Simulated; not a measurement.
Initial-state core-level shifts of the berkelium ion Bk2+ when its valence configuration changes from [Rn] 5f9. Calculated with a radial shooting solver on a logarithmic mesh with Libxc functionals: Dirac Kohn-Sham, PBE, spin-unpolarised, spherical densities, finite nucleus; open shells fill j = l - 1/2 first; Fermi nuclear charge, rms radius 5.82 fm (estimated from 0.836 A^(1/3) + 0.57 fm). Shifts are changes of the shell-averaged eigenvalues in eV (positive: less bound); the change of the density at the nucleus, which sets a Mossbauer isomer shift, is in e/bohr^3, on a base of 9.453e+06.

\begin{tabular}{lrrrrr}
valence & 4s & 4d & 4f & 5p & density at nucleus \\ \hline
5f7 7s2 & -14.578 & -14.556 & -14.625 & -14.196 & +1112.6 \\
5f7 6d2 & -10.644 & -10.618 & -10.695 & -10.264 & +281.5 \\
5f6 7s2 7p1 & -23.893 & -23.845 & -23.963 & -23.125 & +1472.6 \\
5f8.5 6d0.5 & -2.491 & -2.487 & -2.503 & -2.429 & +63.2 \\
5f6.5 6d0.5 7p2 & -19.525 & -19.490 & -19.584 & -18.968 & +508.9 \\
5f7.5 6d0.5 7s1 & -9.670 & -9.656 & -9.706 & -9.427 & +586.2 \\
5f6 7p3 & -26.446 & -26.396 & -26.514 & -25.659 & +652.4 \\
5f8.5 7p0.5 & -3.823 & -3.820 & -3.834 & -3.770 & +88.4 \\
5f6 6d2 7p1 & -19.555 & -19.506 & -19.631 & -18.828 & +517.5 \\
\end{tabular}

Run times: 10 timed runs behind this took 0.19 to 0.25 s of wall time each (median 0.21 s), on one thread (processor not recorded).
